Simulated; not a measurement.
The structure below was handed to an optimiser as a first guess. ReH4, multiplicity 2.

```xyz
5

Re     0.0051    -0.0006     0.0131
H      0.0194    -0.0376     1.8460
H      1.6744     0.0225    -0.6326
H     -0.8480     1.4600    -0.6229
H     -0.8509    -1.4444    -0.6036
```
Charge 0, spin multiplicity 2.

**Question.** Does this structure survive relaxation with PBE/def2-TZVP with def2 ECPs, unrestricted, and what comes out?

**Answer.** After 5 energy evaluations the energy has fallen by 63.5 kJ/mol and the intended bonds are there, in a shape that is tetrahedral. The end point (D2d): minimum.

Final distances Re1–H2 1.648 Å, Re1–H3 1.649 Å, Re1–H4 1.648 Å, Re1–H5 1.648 Å; angles at Re1 108, 108, 108, 108, 112, 112°.

No other multiplicity that converged ends lower. At the end point <S²> = 0.76. Spin–orbit coupling is left out, which matters for heavy atoms. Bonds are judged by distance (1.2 times the sum of covalent radii, 1.32 for bridging hydrogen, 1.5 where pieces are held stiffly; atoms across a flat four-ring of two O, N, S or halogen bridges, and doubly bridged s-block atoms, are not joined).
